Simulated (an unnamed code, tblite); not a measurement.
Cost and result up the ladder for (Cl2Al-mu-NHMe)2 (C2H8Al2Cl4N2) (18 atoms). Charge 0, multiplicity 1. Geometry: PBE-D4/def2-SVP.

Cartesian coordinates in Å:
```
Al -1.387 -0.268 -0.343
Cl -3.175 -0.828 0.663
Cl -1.377 0.043 -2.445
N -0.522 1.221 0.592
C -0.282 2.499 -0.129
Al 0.996 0.073 1.056
Cl 1.079 -0.219 3.162
Cl 2.734 0.632 -0.030
N 0.088 -1.437 0.200
C 0.806 -2.236 -0.828
H -1.057 1.420 1.453
H -1.236 2.983 -0.416
H 0.305 3.205 0.492
H 0.291 2.299 -1.054
H -0.254 -2.074 0.937
H 1.179 -1.565 -1.624
H 1.676 -2.765 -0.389
H 0.134 -2.983 -1.297
```

The unnamed code on 4 threads of Arm Neoverse V2 on a shared host; xTB runs through tblite. Times are rough, summed over both states, and most runs start from the orbitals of an earlier one. r2SCAN0-D4/def2-TZVP serves as the yardstick here, not as an exact answer. The other state is a doublet.

The xTB rows come from tblite.

Run but left out: PBE-D4/def2-TZVP (charge +1 doublet: an occupied level 0.16 eV above an empty one).

Raw xTB energies of ions are shifted by several eV.

```tsv
level	functions	wall time
GFN1-xTB	86	-
GFN2-xTB	78	-
PBE0-D4/def2-TZVP	394	1.7 min
r2SCAN0-D4/def2-TZVP	394	2 min
```

**Question.** Estimate what each level gives for the vertical IE (eV).

**Answer.** 
| level | vertical IE (eV) | difference from r2SCAN0-D4/def2-TZVP (eV) |
| --- | --- | --- |
| GFN1-xTB | 13.93 | 3.42 |
| GFN2-xTB | 13.49 | 2.98 |
| PBE0-D4/def2-TZVP | 10.50 | -0.01 |
| r2SCAN0-D4/def2-TZVP | 10.51 | 0.00 |
